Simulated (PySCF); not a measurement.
PySCF input for C3H7O, SMILES [CH2]C(C)O, multiplicity 2, PBE/def2-TZVP. Geometry: PBE0-D3(BJ)/def2-SVP. The isomer is the one that the SMILES or the coordinates give; other isomers of the formula were not compared. One conformer was computed; it need not be the lowest.

```python
import numpy as np
from pyscf import gto, scf, dft, lo
from pyscf.data import radii
from pyscf.prop.polarizability import uks as pol

mol = gto.M(
    atom='''
    C     1.28256772   -0.67303226    0.08432773
    C     0.06618455    0.07500876   -0.33548677
    C    -1.22093590   -0.70281983   -0.08598955
    O     0.02048213    1.35982224    0.24928664
    H     2.21821607   -0.12393999    0.21896497
    H     1.30935161   -1.76564323    0.08475008
    H     0.13321206    0.27642305   -1.42523981
    H    -2.08761908   -0.10886402   -0.40860192
    H    -1.33511189   -0.92859391    0.98712470
    H    -1.22507221   -1.65794639   -0.63323876
    H     0.05626831    1.23504658    1.20483918
    ''',
    basis='def2-TZVP',
    charge=0,
    spin=1,
    max_memory=1600,
    verbose=4,
)
mf = dft.UKS(mol, xc='pbe').density_fit(auxbasis='def2-universal-jkfit')
mf.grids.level = 3
mf.conv_tol = 1e-10
mf.max_cycle = 100
mf.kernel()
fine, coarse = mf.grids, dft.Grids(mol).set(level=1).build(with_non0tab=True)
for _ in range(3):  # follow internal instabilities
    mf.grids = coarse
    mo, _, stable, _ = mf.stability(return_status=True, nroots=4)
    mf.grids = fine
    if stable:
        break
    mf.kernel(mf.make_rdm1(mo, mf.mo_occ))
mf.analyze()

# [left out here: the lines that compute and print the populations, bond orders and multipoles]
```

Output:

```
PySCF version 2.14.0

[INPUT] verbose = 4
[INPUT] num. atoms = 11
[INPUT] num. electrons = 33
[INPUT] charge = 0
[INPUT] spin (= nelec alpha-beta = 2S) = 1
[INPUT] symmetry False subgroup None
[INPUT] Mole.unit = angstrom
[INPUT] Symbol           X                Y                Z      unit          X                Y                Z       unit  Magmom
[INPUT]  1 C      1.282567720000  -0.673032260000   0.084327730000 AA    2.423701727008  -1.271846644397   0.159356314406 Bohr   0.0
[INPUT]  2 C      0.066184550000   0.075008760000  -0.335486770000 AA    0.125070673178   0.141746013343  -0.633978113715 Bohr   0.0
[INPUT]  3 C     -1.220935900000  -0.702819830000  -0.085989550000 AA   -2.307234466649  -1.328136993613  -0.162496699075 Bohr   0.0
[INPUT]  4 O      0.020482130000   1.359822240000   0.249286640000 AA    0.038705616148   2.569691611693   0.471083476113 Bohr   0.0
[INPUT]  5 H      2.218216070000  -0.123939990000   0.218964970000 AA    4.191820857409  -0.234212636981   0.413783824174 Bohr   0.0
[INPUT]  6 H      1.309351610000  -1.765643230000   0.084750080000 AA    2.474315943658  -3.336582138392   0.160154440235 Bohr   0.0
[INPUT]  7 H      0.133212060000   0.276423050000  -1.425239810000 AA    0.251734309889   0.522363859017  -2.693312902727 Bohr   0.0
[INPUT]  8 H     -2.087619080000  -0.108864020000  -0.408601920000 AA   -3.945028313616  -0.205723182619  -0.772145722771 Bohr   0.0
[INPUT]  9 H     -1.335111890000  -0.928593910000   0.987124700000 AA   -2.522995817750  -1.754788170839   1.865395333793 Bohr   0.0
[INPUT] 10 H     -1.225072210000  -1.657946390000  -0.633238760000 AA   -2.315050959716  -3.133064606311  -1.196647827859 Bohr   0.0
[INPUT] 11 H      0.056268310000   1.235046580000   1.204839180000 AA    0.106331695392   2.333899787281   2.276816074346 Bohr   0.0

nuclear repulsion = 126.662194615763
number of shells = 72
number of NR pGTOs = 240
number of NR cGTOs = 166
basis = def2-TZVP
ecp = {}


[...]
spin_pop of  5 H 2pz       0.00049
spin_pop of  6 H 1s        0.05008
spin_pop of  6 H 2s        0.00023
spin_pop of  6 H 3s        0.00013
spin_pop of  6 H 2px       0.00018
spin_pop of  6 H 2py       0.00003
spin_pop of  6 H 2pz       0.00007
spin_pop of  7 H 1s       -0.00039
spin_pop of  7 H 2s        0.00011
spin_pop of  7 H 3s        0.00000
spin_pop of  7 H 2px       0.00000
spin_pop of  7 H 2py       0.00000
spin_pop of  7 H 2pz       0.00000
spin_pop of  8 H 1s        0.00032
spin_pop of  8 H 2s        0.00056
spin_pop of  8 H 3s        0.00004
spin_pop of  8 H 2px       0.00001
spin_pop of  8 H 2py       0.00000
spin_pop of  8 H 2pz      -0.00000
spin_pop of  9 H 1s       -0.00038
spin_pop of  9 H 2s        0.00000
spin_pop of  9 H 3s        0.00001
spin_pop of  9 H 2px       0.00002
spin_pop of  9 H 2py       0.00000
spin_pop of  9 H 2pz      -0.00000
spin_pop of  10 H 1s        0.00668
spin_pop of  10 H 2s        0.00077
spin_pop of  10 H 3s        0.00007
spin_pop of  10 H 2px      -0.00002
spin_pop of  10 H 2py       0.00000
spin_pop of  10 H 2pz      -0.00001
 [note: PySCF takes these on meta-Lowdin orbitals]
 ** Mulliken Spin Density (per atom)  **
spin density of  0 C =      0.98061
spin density of  1 C =     -0.02983
spin density of  2 C =      0.01715
spin density of  3 O =      0.02165
spin density of  4 H =     -0.02330
spin density of  5 H =     -0.02480
spin density of  6 H =      0.05072
spin density of  7 H =     -0.00027
spin density of  8 H =      0.00094
spin density of  9 H =     -0.00036
spin density of  10 H =      0.00750
 ** Mulliken pop alpha/beta on meta-lowdin orthogonal AOs **
 ** Mulliken pop       alpha | beta **
pop of  0 C 1s        0.99992 | 0.99993
pop of  0 C 2s        0.56963 | 0.52559
pop of  0 C 3s        0.00145 | 0.00144
pop of  0 C 4s        0.00032 | 0.00023
pop of  0 C 5s        0.00002 | 0.00001
pop of  0 C 2px       0.56521 | 0.49231
pop of  0 C 2py       0.56144 | 0.54012
pop of  0 C 2pz       0.91235 | 0.08419
pop of  0 C 3px       0.00216 | 0.00167
pop of  0 C 3py       0.00195 | 0.00213
pop of  0 C 3pz       0.01487 | 0.00076
pop of  0 C 4px       0.00026 | 0.00026
pop of  0 C 4py       0.00021 | 0.00021
pop of  0 C 4pz       0.00095 | 0.00006
pop of  0 C 3dxy      0.00066 | 0.00061
pop of  0 C 3dyz      0.00018 | 0.00014
pop of  0 C 3dz^2     0.00056 | 0.00152
pop of  0 C 3dxz      0.00014 | 0.00034
pop of  0 C 3dx2-y2    0.00065 | 0.00058
pop of  0 C 4dxy      0.00010 | 0.00011
pop of  0 C 4dyz      0.00005 | 0.00003
pop of  0 C 4dz^2     0.00011 | 0.00005
pop of  0 C 4dxz      0.00005 | 0.00004
pop of  0 C 4dx2-y2    0.00019 | 0.00020
pop of  0 C 4f-3      0.00054 | 0.00039
pop of  0 C 4f-2      0.00005 | 0.00008
pop of  0 C 4f-1      0.00009 | 0.00029
pop of  0 C 4f+0      0.00006 | 0.00009
pop of  0 C 4f+1      0.00008 | 0.00021
pop of  0 C 4f+2      0.00002 | 0.00005
pop of  0 C 4f+3      0.00002 | 0.00002
pop of  1 C 1s        0.99993 | 0.99993
pop of  1 C 2s        0.47585 | 0.48223
pop of  1 C 3s        0.00164 | 0.00162
pop of  1 C 4s        0.00023 | 0.00019
pop of  1 C 5s        0.00003 | 0.00002
pop of  1 C 2px       0.49715 | 0.51033
pop of  1 C 2py       0.41427 | 0.41364
pop of  1 C 2pz       0.51907 | 0.53174
pop of  1 C 3px       0.00207 | 0.00188
pop of  1 C 3py       0.00380 | 0.00383
pop of  1 C 3pz       0.00154 | 0.00114
pop of  1 C 4px       0.00012 | 0.00013
pop of  1 C 4py       0.00018 | 0.00018
pop of  1 C 4pz       0.00027 | 0.00024
pop of  1 C 3dxy      0.00146 | 0.00148
pop of  1 C 3dyz      0.00120 | 0.00076
pop of  1 C 3dz^2     0.00128 | 0.00107
pop of  1 C 3dxz      0.00111 | 0.00069
pop of  1 C 3dx2-y2    0.00048 | 0.00049
pop of  1 C 4dxy      0.00009 | 0.00009
pop of  1 C 4dyz      0.00005 | 0.00005
pop of  1 C 4dz^2     0.00014 | 0.00011
pop of  1 C 4dxz      0.00007 | 0.00007
pop of  1 C 4dx2-y2    0.00025 | 0.00025
pop of  1 C 4f-3      0.00036 | 0.00034
pop of  1 C 4f-2      0.00004 | 0.00004
pop of  1 C 4f-1      0.00011 | 0.00010
pop of  1 C 4f+0      0.00039 | 0.00036
pop of  1 C 4f+1      0.00002 | 0.00002
pop of  1 C 4f+2      0.00003 | 0.00003
pop of  1 C 4f+3      0.00004 | 0.00004
pop of  2 C 1s        0.99992 | 0.99992
pop of  2 C 2s        0.52491 | 0.51989
pop of  2 C 3s        0.00112 | 0.00111
pop of  2 C 4s        0.00074 | 0.00052
pop of  2 C 5s        0.00005 | 0.00002
pop of  2 C 2px       0.53509 | 0.52932
pop of  2 C 2py       0.55450 | 0.54977
pop of  2 C 2pz       0.56419 | 0.56325
pop of  2 C 3px       0.00129 | 0.00124
pop of  2 C 3py       0.00147 | 0.00145
pop of  2 C 3pz       0.00114 | 0.00114
pop of  2 C 4px       0.00021 | 0.00023
pop of  2 C 4py       0.00017 | 0.00018
pop of  2 C 4pz       0.00017 | 0.00010
pop of  2 C 3dxy      0.00049 | 0.00048
pop of  2 C 3dyz      0.00044 | 0.00039
pop of  2 C 3dz^2     0.00054 | 0.00052
pop of  2 C 3dxz      0.00020 | 0.00011
pop of  2 C 3dx2-y2    0.00041 | 0.00040
pop of  2 C 4dxy      0.00011 | 0.00010
pop of  2 C 4dyz      0.00011 | 0.00009
pop of  2 C 4dz^2     0.00010 | 0.00010
pop of  2 C 4dxz      0.00010 | 0.00007
pop of  2 C 4dx2-y2    0.00016 | 0.00015
pop of  2 C 4f-3      0.00041 | 0.00041
pop of  2 C 4f-2      0.00004 | 0.00003
pop of  2 C 4f-1      0.00013 | 0.00011
pop of  2 C 4f+0      0.00045 | 0.00042
pop of  2 C 4f+1      0.00003 | 0.00003
pop of  2 C 4f+2      0.00005 | 0.00003
pop of  2 C 4f+3      0.00002 | 0.00002
pop of  3 O 1s        0.99996 | 0.99996
pop of  3 O 2s        0.82507 | 0.82174
pop of  3 O 3s        0.00283 | 0.00267
pop of  3 O 4s        0.00037 | 0.00029
pop of  3 O 5s        0.00003 | 0.00002
pop of  3 O 2px       0.96639 | 0.96035
pop of  3 O 2py       0.76849 | 0.75612
pop of  3 O 2pz       0.69360 | 0.69391
pop of  3 O 3px       0.00381 | 0.00396
pop of  3 O 3py       0.00195 | 0.00195
pop of  3 O 3pz       0.00280 | 0.00280
pop of  3 O 4px       0.00007 | 0.00007
pop of  3 O 4py       0.00007 | 0.00004
pop of  3 O 4pz       0.00014 | 0.00011
pop of  3 O 3dxy      0.00081 | 0.00078
pop of  3 O 3dyz      0.00116 | 0.00116
pop of  3 O 3dz^2     0.00163 | 0.00163
pop of  3 O 3dxz      0.00031 | 0.00032
pop of  3 O 3dx2-y2    0.00154 | 0.00152
pop of  3 O 4dxy      0.00006 | 0.00005
pop of  3 O 4dyz      0.00006 | 0.00006
pop of  3 O 4dz^2     0.00006 | 0.00006
pop of  3 O 4dxz      0.00003 | 0.00003
pop of  3 O 4dx2-y2    0.00013 | 0.00013
pop of  3 O 4f-3      0.00006 | 0.00006
pop of  3 O 4f-2      0.00001 | 0.00001
pop of  3 O 4f-1      0.00002 | 0.00002
pop of  3 O 4f+0      0.00028 | 0.00027
pop of  3 O 4f+1      0.00005 | 0.00004
pop of  3 O 4f+2      0.00004 | 0.00004
pop of  3 O 4f+3      0.00003 | 0.00003
pop of  4 H 1s        0.42063 | 0.44424
pop of  4 H 2s        0.00253 | 0.00272
pop of  4 H 3s        0.00144 | 0.00131
pop of  4 H 2px       0.00024 | 0.00031
pop of  4 H 2py       0.00011 | 0.00012
pop of  4 H 2pz       0.00046 | 0.00001
pop of  5 H 1s        0.42240 | 0.44756
pop of  5 H 2s        0.00207 | 0.00226
pop of  5 H 3s        0.00136 | 0.00123
pop of  5 H 2px       0.00004 | 0.00002
pop of  5 H 2py       0.00034 | 0.00042
pop of  5 H 2pz       0.00050 | 0.00001
pop of  6 H 1s        0.45851 | 0.40842
pop of  6 H 2s        0.00243 | 0.00220
pop of  6 H 3s        0.00149 | 0.00136
pop of  6 H 2px       0.00025 | 0.00006
pop of  6 H 2py       0.00016 | 0.00013
pop of  6 H 2pz       0.00039 | 0.00032
pop of  7 H 1s        0.43455 | 0.43494
pop of  7 H 2s        0.00230 | 0.00220
pop of  7 H 3s        0.00126 | 0.00125
pop of  7 H 2px       0.00020 | 0.00019
pop of  7 H 2py       0.00011 | 0.00010
pop of  7 H 2pz       0.00004 | 0.00004
pop of  8 H 1s        0.44211 | 0.44179
pop of  8 H 2s        0.00237 | 0.00181
pop of  8 H 3s        0.00120 | 0.00116
pop of  8 H 2px       0.00005 | 0.00004
pop of  8 H 2py       0.00004 | 0.00004
pop of  8 H 2pz       0.00027 | 0.00027
pop of  9 H 1s        0.43791 | 0.43830
pop of  9 H 2s        0.00177 | 0.00177
pop of  9 H 3s        0.00118 | 0.00118
pop of  9 H 2px       0.00005 | 0.00003
pop of  9 H 2py       0.00024 | 0.00024
pop of  9 H 2pz       0.00010 | 0.00010
pop of  10 H 1s        0.33155 | 0.32488
pop of  10 H 2s        0.00412 | 0.00335
pop of  10 H 3s        0.00310 | 0.00303
pop of  10 H 2px       0.00110 | 0.00112
pop of  10 H 2py       0.00052 | 0.00052
pop of  10 H 2pz       0.00034 | 0.00035
In total            17.00000 | 16.00000
 [note: PySCF takes these on meta-Lowdin orbitals]
 ** Mulliken atomic charges   ( Nelec_alpha | Nelec_beta ) **
charge of  0C =     -0.28795  (     3.63428      2.65367 )
charge of  1C =      0.12363  (     2.92327      2.95310 )
charge of  2C =     -0.36041  (     3.18878      3.17163 )
charge of  3O =     -0.52204  (     4.27185      4.25019 )
charge of  4H =      0.12587  (     0.42541      0.44872 )
charge of  5H =      0.12179  (     0.42671      0.45150 )
charge of  6H =      0.12429  (     0.46322      0.41250 )
charge of  7H =      0.12283  (     0.43845      0.43872 )
charge of  8H =      0.10886  (     0.44604      0.44510 )
charge of  9H =      0.11713  (     0.44126      0.44161 )
charge of  10H =      0.32601  (     0.34074      0.33324 )
Dipole moment(X, Y, Z, Debye): -0.04592, -1.26258,  0.52437
Mulliken charges [-0.3349  0.1279 -0.3614 -0.3998  0.1375  0.1212  0.089   0.1283  0.1021
  0.1093  0.2808] spin [ 1.0387e+00 -5.2100e-02 -1.0000e-04  1.4500e-02 -3.6700e-02 -3.9100e-02
  5.2700e-02  2.4000e-03  7.2000e-03 -2.0000e-04  1.2600e-02]
lowdin charges [-0.1742 -0.4608 -0.3032  0.0124  0.115   0.1139  0.1566  0.1263  0.1212
  0.1266  0.1662] spin [8.37e-01 7.97e-02 1.31e-02 1.86e-02 2.30e-03 1.50e-03 3.70e-02 6.00e-04
 2.30e-03 1.00e-04 7.80e-03]
meta_lowdin charges [-0.288   0.1236 -0.3604 -0.522   0.1259  0.1218  0.1243  0.1228  0.1089
  0.1171  0.326 ] spin [ 9.806e-01 -2.980e-02  1.710e-02  2.170e-02 -2.330e-02 -2.480e-02
  5.070e-02 -3.000e-04  9.000e-04 -4.000e-04  7.500e-03]
bond order C1-C2: Mayer 1.057, Wiberg (Lowdin) 1.408
bond order C1-C3: Mayer -0.003, Wiberg (Lowdin) 0.173
bond order C2-C3: Mayer 0.995, Wiberg (Lowdin) 1.254
bond order C1-O4: Mayer 0.034, Wiberg (Lowdin) 0.153
bond order C2-O4: Mayer 1.024, Wiberg (Lowdin) 1.559
bond order C3-O4: Mayer 0.013, Wiberg (Lowdin) 0.126
bond order C1-H5: Mayer 0.956, Wiberg (Lowdin) 0.932
bond order C1-H6: Mayer 0.946, Wiberg (Lowdin) 0.932
bond order C1-H7: Mayer 0.026, Wiberg (Lowdin) 0.102
bond order C2-H7: Mayer 0.908, Wiberg (Lowdin) 0.791
bond order C3-H8: Mayer 0.966, Wiberg (Lowdin) 0.900
bond order C3-H9: Mayer 0.960, Wiberg (Lowdin) 0.900
bond order C3-H10: Mayer 0.953, Wiberg (Lowdin) 0.897
bond order C2-H11: Mayer 0.013, Wiberg (Lowdin) 0.102
bond order O4-H11: Mayer 0.896, Wiberg (Lowdin) 1.014
dipole / D [-0.0459 -1.2626  0.5244] traceless quadrupole (Buckingham) / D A [[ 0.1326  0.2783  0.2359]
 [ 0.2783 -3.3058  2.2805]
 [ 0.2359  2.2805  3.1732]]
ESP charges [-0.7039  0.6914 -0.7504 -0.6756  0.2118  0.2266  0.0392  0.181   0.1877
  0.181   0.4112]
Isotropic polarizability 44.1902814357
Polarizability anisotropy 6.50682653175
 [note: both in bohr^3; this anisotropy is taken from the diagonal elements only. The tensor is not diagonal in this frame, so the full, rotationally invariant anisotropy is larger]
```

Self-consistency was reached.
